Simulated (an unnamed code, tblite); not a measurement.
Cost and result up the ladder for Cu(NCMe)H (C₂H₄CuN) (8 atoms). Total charge 0; singlet. Geometry: B3LYP-D4/def2-SVP.

```xyz
8

Cu   -0.363   -1.961   -1.996
N    -0.125   -0.642   -0.662
C     0.026    0.160    0.158
C     0.216    1.168    1.189
H     1.290    1.315    1.379
H    -0.271    0.848    2.123
H    -0.223    2.124    0.867
H    -0.550   -3.013   -3.056
```

The unnamed code on 4 threads of Arm Neoverse V2 on a shared host; xTB runs through tblite on one thread. Times are rough, summed over both states, and most runs start from the orbitals of an earlier one. PBE0-D4/def2-TZVP serves as the yardstick here, not as an exact answer. The other state is a doublet.

The xTB rows come from tblite.

Raw xTB energies of ions are shifted by several eV.

```tsv
level	functions	vertical IE (eV)	difference from PBE0-D4/def2-TZVP (eV)
PBE-D4/def2-TZVP	162	8.13	0.28
r2SCAN-D4/def2-TZVP	162	7.95	0.11
GFN1-xTB	29	13.17	5.33
PBE0-D4/def2-TZVP (with forces)	162	7.84	0.00
GFN2-xTB	25	12.80	4.96
```

Question: Estimate how long each takes.

Answer: PBE-D4/def2-TZVP 2.9 s; PBE0-D4/def2-TZVP (with forces) 4.7 s; r2SCAN-D4/def2-TZVP 5.8 s. On shared hardware such times vary by a factor of up to 3.

Timing: r2SCAN-D4/def2-TZVP single point in the unnamed code (2 runs), 2.1 to 3.7 s each on 4 threads. The machines were shared, and the unnamed code was a development build.
